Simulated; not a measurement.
`[SeH]C1OCS1` + `[Cl][GaH][Cl]` → `[Cl][Ga]([Cl])[SeH]` + `C1OCS1`  (formal exchange of groups at the Se–C bond)

Gas-phase electronic energies from the program, PBE0-D4/def2-TZVP geometries. CCSD(T)/CBS is the MP2 limit (def2-TZVPP, def2-QZVPP) plus CCSD(T) − MP2 in def2-TZVPP, frozen cores. DFT in def2-TZVPP. B3LYP here is the variant with VWN-RPA as its local correlation; programs differ in this. For Ga, Se outer-core shells are correlated without core-valence functions, which leaves a few kJ/mol of doubt a bond. Scalar relativity is left out up to krypton. One conformer a species, not always the lowest.

```
         level  ΔE (kJ/mol)  difference from CCSD(T)/CBS
     r2SCAN-D4       -130.9                          2.8
       PBE0-D4       -133.4                          0.3
      B3LYP-D4       -130.7                          3.0
           PBE       -125.2                          8.5
        r2SCAN       -131.3                          2.4
          PBE0       -134.8                         -1.1
MP2/def2-QZVPP       -132.8                          0.9
  HF/CBS(def2)       -150.5                        -16.8
 MP2/CBS(def2)       -133.4                          0.3
CCSD/CBS(def2)       -137.3                         -3.6
   CCSD(T)/CBS       -133.7                            0
```

Largest T1 diagnostic among the species: 0.012.

In def2-TZVPP, CCSD(T) changes the Hartree–Fock value by +18.9 kJ/mol (the triples alone add +3.7 kJ/mol) and MP2 changes it by +19.2 kJ/mol. From PBE to PBE0 (25 % exact exchange), in def2-TZVPP and without D4, ΔE moves by −9.6 kJ/mol.

CCSD(T)/CBS has its own doubt, a few kJ/mol and more with outer-core shells, so smaller differences from it don't rank the levels.

Wall-clock times of runs on species here (4 to 9 atoms): PBE0-D4/def2-TZVPP single point (4 runs), 1.7 to 3.8 s each; r2SCAN-D4/def2-TZVPP single point (4 runs), 2.6 to 7 s each; PBE0-D4/def2-TZVP relaxation (4 runs), 11 to 40 s each; PBE0-D4/def2-TZVP vibrational analysis (3 runs), 35 to 81 s each. They ran on 2 to 4 threads of various Arm Neoverse and Intel Xeon processors (where recorded). Some hosts were shared with other jobs. The program was a development build.
